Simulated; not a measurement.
Two isomers of C2H6OZn: A = `[CH3][Zn][CH2]O`, B = `C[CH2][Zn][OH]`.

Computed with an electronic-structure code on PBE0-D4/def2-TZVP structures; ΔE is electronic, products minus reactants. CCSD(T)/CBS adds triple-zeta CCSD(T) − MP2 to the extrapolated MP2 energy (def2 sets, frozen cores). Functionals use def2-TZVPP. B3LYP here is the variant with VWN-RPA as its local correlation; programs differ in this. Scalar relativity is left out up to krypton. One conformer a species, not always the lowest.

A:

```xyz
10

C     1.0565   -1.9130   -0.3548
Zn    0.1994   -0.2449    0.1581
C    -0.6642    1.4712    0.6165
O    -1.0758    2.2251   -0.5327
H     0.9795   -2.0811   -1.4323
H     0.5944   -2.7645    0.1518
H     2.1181   -1.9031   -0.0932
H     0.0731    2.0997    1.1249
H    -1.4944    1.3609    1.3273
H    -1.7868    1.7498   -0.9656
```

B:

```xyz
10

C    -1.364    0.247    0.565
C     0.097   -0.116    0.820
Zn    1.191   -0.301   -0.764
O     2.210   -0.595   -2.196
H    -1.872   -0.502   -0.047
H    -1.925    0.330    1.502
H    -1.464    1.205    0.048
H     0.569    0.635    1.461
H     0.163   -1.061    1.370
H     2.393    0.157   -2.760
```

Q: Which isomer does CCSD(T)/CBS put lower? Give the gap. (Estimate.)

A: The calculation gave: B, by 133.3 kJ/mol.

Q: Give E(B) − E(A) in kJ/mol with B3LYP, CCSD/def2-TZVPP, B3LYP-D4, ωB97M-V, B2PLYP, PBE0-D4, CCSD(T)/def2-TZVPP. (An estimate is asked.)

A: The calculation gave: B3LYP -122.2, CCSD/def2-TZVPP -130.5, B3LYP-D4 -123.5, ωB97M-V -123.0, B2PLYP -129.3, PBE0-D4 -121.9, CCSD(T)/def2-TZVPP -129.6. None reverses the order clearly.

Largest T1 diagnostic: 0.015.

From PBE to PBE0 (25 % exact exchange), in def2-TZVPP and without D4, E(B) − E(A) moves by −3.4 kJ/mol.

Wall times of runs on species here (10 atoms): PBE0-D4/def2-TZVPP single point (2 runs), 3 s each; B3LYP-D4/def2-TZVPP single point (2 runs), 4.6 to 4.7 s each; B97M-V/def2-TZVPP single point, 7 s; wB97M-V/def2-TZVPP single point (2 runs), 10 to 12 s each; PBE0-D4/def2-TZVP relaxation (2 runs), 20 s to 1.7 min each; PBE0-D4/def2-TZVP vibrational analysis, 2.2 min. They ran on 4 threads of Arm Neoverse V1 or Intel Xeon Platinum 8175M. The hosts were shared, and the program was a development build.
